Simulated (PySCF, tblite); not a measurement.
Isomers of C4H6F2O. Computed values, GFN2-xTB/tblite, gas phase, harmonic and unscaled. This tight-binding method is rough: wavenumbers can miss measured ones by several per cent, in bad cases by 10 to 20. One conformer each.

Electronic energies: PBE0/pcSseg-1 single points on the GFN2-xTB geometries (PySCF, gas phase).

```
           SMILES  electronic energy, lowest = 0 (kcal/mol)
 FC(F)[C@@H]1CCO1                                      33.7
CC[C@@H](F)C(=O)F                                       4.1
   CC(C)(F)C(=O)F                                       0.0
```

**Question.** How do GFN2-xTB zero-point energies change the relative energies?

**Answer.** 
```json
{"SMILES": "CC(C)(F)C(=O)F", "ZPE (kcal/mol)": "59.5", "of it from modes above 1550 cm⁻¹": "28.9", "electronic (kcal/mol)": "0.0", "with ZPE, lowest = 0 (kcal/mol)": "0.0", "lowest mode (cm⁻¹)": "52", "rings": "0"}
{"SMILES": "CC[C@@H](F)C(=O)F", "ZPE (kcal/mol)": "60.1", "of it from modes above 1550 cm⁻¹": "28.5", "electronic (kcal/mol)": "4.1", "with ZPE, lowest = 0 (kcal/mol)": "4.6", "lowest mode (cm⁻¹)": "53", "rings": "0"}
{"SMILES": "FC(F)[C@@H]1CCO1", "ZPE (kcal/mol)": "60.9", "of it from modes above 1550 cm⁻¹": "25.5", "electronic (kcal/mol)": "33.7", "with ZPE, lowest = 0 (kcal/mol)": "35.0", "lowest mode (cm⁻¹)": "48", "rings": "1"}
```

The zero-point energies span 1.4 kcal/mol, from `CC(C)(F)C(=O)F` to `FC(F)[C@@H]1CCO1`. The order is unchanged.

**Question.** And how do the electronic energies of GFN2-xTB itself compare?

**Answer.** `CC(C)(F)C(=O)F` 0.0; `CC[C@@H](F)C(=O)F` 3.4; `FC(F)[C@@H]1CCO1` 15.2 kcal/mol, lowest = 0. Against the energies above, taken from the same isomer `CC(C)(F)C(=O)F`, the largest difference is 18.5 kcal/mol.

**Question.** What do entropy and thermal enthalpy add at 298.15 K and 1 bar (rigid rotor, harmonic oscillator, one conformer each)?

**Answer.** 
```csv
SMILES,point group,symmetry number,S (cal/(mol K)),H − H(0) (kcal/mol),ZPE + H − H(0) − TS (kcal/mol)
CC(C)(F)C(=O)F,Cs,1,87.0,5.60,39.1
CC[C@@H](F)C(=O)F,C1,1,87.1,5.43,39.5
FC(F)[C@@H]1CCO1,C1,1,83.0,4.79,40.9
```

Wall times with 13 atoms in the input, where recorded: PBE0/pcSseg-1 NMR shielding in PySCF (3 runs), 16 to 40 s each. They ran on one thread of Arm Neoverse V1 (where recorded). Each time covers all that its run computed. Some hosts were shared, so the times are rough.
